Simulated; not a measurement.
Species: Nb. Configuration: [Kr] 4d3 5s1 5p1 (not the ground configuration). All-electron calculation, scalar-relativistic Kohn-Sham, LDA (Slater exchange, Perdew-Wang correlation), spin-unpolarised, spherical densities, point nucleus. Program: a radial shooting solver on a logarithmic mesh with Libxc functionals.

Radial electron density D(r) = 4 pi r^2 rho(r):

r (bohr),D(r) (e/bohr)
0.005492,13.58
0.007444,20.67
0.01001,29.50
0.01356,39.50
0.01824,47.81
0.02471,51.66
0.03323,49.34
0.04503,44.40
0.06103,45.44
0.08205,55.58
0.1112,63.61
0.1495,55.18
0.2026,40.57
0.2746,42.42
0.3692,47.62
0.5004,33.10
0.6727,15.05
0.9118,10.43
1.236,9.396
1.661,5.281
2.252,2.172
3.027,1.121
4.103,0.6133
5.516,0.2559
7.475,0.06676
10.13,0.009476
13.62,0.0006314

D(r) has 4 maxima, at r = 0.0253, 0.112, 0.352, 0.972 bohr, and minima at 0.0512, 0.227, 0.934 bohr, inside which lie 2.04, 11.06, 29.75 electrons.

Timing: the run behind this took 0.16 s of wall time on one thread (processor not recorded).
